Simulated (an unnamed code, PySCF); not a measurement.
Al(F)2(OH)(HOMe) (CH5AlF2O2), SMILES CO.[OH][Al]([F])[F] (of its parts, which are bonded in the computed structure), neutral, multiplicity 1. Atoms are numbered in the order given.

```xyz
11

Al     0.2175     0.5792    -0.1865
F      1.8158     1.0335     0.0052
F     -0.7983     1.0237     1.0744
O     -0.4338     0.4201    -1.7765
H     -0.2825     1.0170    -2.5157
C     -0.6429    -1.9772     1.0656
O      0.0758    -1.3417    -0.0141
H     -1.6973    -1.6695     1.0622
H     -0.1674    -1.6409     1.9928
H     -0.5452    -3.0662     0.9639
H     -0.3098    -1.5448    -0.8914
```

Geometry optimised at TPSSh-D3(BJ)/def2-SVP. The structure was generated by enumeration; whether it is a known compound was not checked. The values are those of a single conformer.

Two levels are set side by side: PBE-D3(BJ)/def2-SVP (unnamed code) and TPSSh-D3(BJ)/def2-SVP (PySCF). Each level has its own optimised geometry; the coordinates shown are those of the second. Frequencies come from the Hessian of PySCF at each geometry. Differences are taken from unrounded values.

```tsv
quantity	TPSSh-D3(BJ)	PBE-D3(BJ)	PBE-D3(BJ) minus TPSSh-D3(BJ)
mean bond length (Å)	1.369	1.378	0.009
bond Al1–F2 (Å)	1.673	1.680	0.007
bond Al1–F3 (Å)	1.679	1.686	0.007
bond Al1–O4 (Å)	1.726	1.739	0.013
bond Al1–O7 (Å)	1.934	1.952	0.018
bond C6–O7 (Å)	1.444	1.444	-0.001
bond O4–H5 (Å)	0.962	0.968	0.005
bond C6–H8 (Å)	1.098	1.108	0.009
bond C6–H9 (Å)	1.095	1.104	0.009
bond C6–H10 (Å)	1.098	1.107	0.009
bond O7–H11 (Å)	0.980	0.990	0.010
highest harmonic wavenumber (cm⁻¹)	3913	3843	-70
mean harmonic wavenumber (cm⁻¹)	1189	1158	-31
zero-point energy (kcal/mol)	45.89	44.69	-1.19
```

Exact exchange shortens and stiffens bonds; PBE has none. Differences between two approximate levels are no errors against the true value.
